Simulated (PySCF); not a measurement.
NMR data sheet: C6H12Si

```
Formula                               : C6H12Si
SMILES                                : C1CC1C1C[SiH2]C1
InChI                                 : InChI=1S/C6H12Si/c1-2-5(1)6-3-7-4-6/h5-6H,1-4,7H2
Point group of the computed structure : Cs
Degrees of unsaturation               : 2
Carbon signals                        : 4
Proton signals                        : 8
```

Atoms are numbered as in `[CH2:1]1[CH2:2][CH:3]1[CH:4]1[CH2:5][SiH2:6][CH2:7]1`. Each H is labelled by its parent atom. Ha(C5), Ha(Si6), Ha(C7) are cis to C3 on the ring; Ha(C1), Ha(C2) are cis to C4 on the ring; Hb(C5), Hb(Si6), Hb(C7) are trans to C3 on the ring; Hb(C1), Hb(C2) are trans to C4 on the ring.

Non-relativistic, isolated molecule, a single conformation, rapidly exchanging positions averaged. PBE0/pcSseg-1 with gauge-including orbitals; geometry: GFN2-xTB; PySCF 2.14.0 with density-fitted response routines.

Scale: 1H (31.72 ppm) and 13C (186.93 ppm) and 29Si (349.16 ppm) against TMS (reference shieldings calculated alike).

```tsv
carbon	δC, type	δH (multiplicity)	HMBC from (2–3 bonds)	span of the C tensor (ppm)
C1/C2	6.4, CH2	Hb(C1) 0.48 (m); Ha(C1) 0.07 (m)	H(C4), H(C3), Hb(C1)/Hb(C2), Ha(C1)/Ha(C2)	64
C3	26.1, CH	0.70 (m)	Hb(C5)/Hb(C7), Ha(C5)/Ha(C7), H(C4), Hb(C1)/Hb(C2), Ha(C1)/Ha(C2)	80
C4	42.1, CH	1.38 (m)	Ha(Si6), Hb(Si6), Hb(C5)/Hb(C7), Ha(C5)/Ha(C7), H(C3), Hb(C1)/Hb(C2), Ha(C1)/Ha(C2)	26
C5/C7	17.5, CH2	Ha(C5) 1.40 (m); Hb(C5) 1.71 (m)	Ha(Si6), Hb(Si6), Hb(C5)/Hb(C7), Ha(C5)/Ha(C7), H(C4), H(C3)	54
```

Other nuclei:
```tsv
atoms	nucleus	environment	δ (ppm)	σ (ppm)
Ha(Si6)	1H	hydrogen on a silicon bonded to 2 C, in a 4-membered ring	4.69	27.02
Hb(Si6)	1H	hydrogen on a silicon bonded to 2 C, in a 4-membered ring	4.62	27.10
Si6	29Si	silicon bonded to 2 C, 2 H, in a 4-membered ring	-47.0	396.1
```

1. Carbon types of the structure: 2 × CH, 4 × CH2, leaving 2 H on heteroatoms.
2. δC 42.1: sp3 CH in a ring; aliphatic region, no heteroatom directly attached.
3. δC 26.1, 6.4: three-membered-ring carbon; carbons of three-membered rings are unusually shielded.
4. δH 4.69, 4.62: hydrogen on a silicon bonded to 2 C, in a 4-membered ring.
5. δH 1.71, 1.40: hydrogen on an sp3 CH2 bonded to Si.
6. δH 0.70, 0.48, 0.07: hydrogen on a three-membered-ring carbon; cyclopropane-type protons are shielded by the ring.

Shifts are as computed. Against solution values, carbons near 30 ppm lie about +3 ppm off and those near 130 ppm about +5 ppm (rms about the fit 2.1 ppm; single classes can miss by 10 ppm). Of 1328 compounds with measured shifts, 309 miss one by over three times the rms of a fit or turn the order of signals round; such compounds aren't used in these exercises. Signals without a measured value on file couldn't be tested in this way; 1H shifts scatter by 0.2 ppm about their fit, and single ones miss by 0.5 ppm. No couplings were computed; multiplicities are counted from neighbouring protons, with m where these are inequivalent, close in shift, in a saturated or five-membered ring or joined by F or P, and br s for small geminal =CH2 splittings.

The PBE0/pcSseg-1 NMR shielding run behind this (19 atoms in its input) took 34 s of wall time on one thread of Arm Neoverse V1, with a peak memory of 0.85 GiB. The host was shared, so the time is rough.
